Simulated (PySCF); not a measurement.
## Electron correlation in Ge⁺ (germanium, charge +1)

[Ar] 3d10 4s1 4p1 5s1, high-spin 4P determinant (an excited configuration). Calculation: PySCF 2.14, in aug-cc-pVDZ-DK (6s5p3d, 36 functions); scalar relativity by spin-free X2C-1e. Frozen: [Ar] 3d10; 3 electrons correlated.

```
  level  correlation energy (mhartree)
   CCSD                         -10.78
    (T)                          -0.05
CCSD(T)                         -10.83
  CCSDT                         -10.86
    FCI                         -10.86
```

Diagnostics: T1 = 0.013, D1 = 0.0307, largest double amplitude 0.041, weight of the Hartree-Fock determinant in FCI 0.9799 (1540 determinants).

The outer electron is Rydberg-like, and this basis confines it to a smaller radius and binds it less than a complete one would.

Cost of the coupled-cluster step: of the order of 0.2 core-seconds, for 3 correlated electrons.
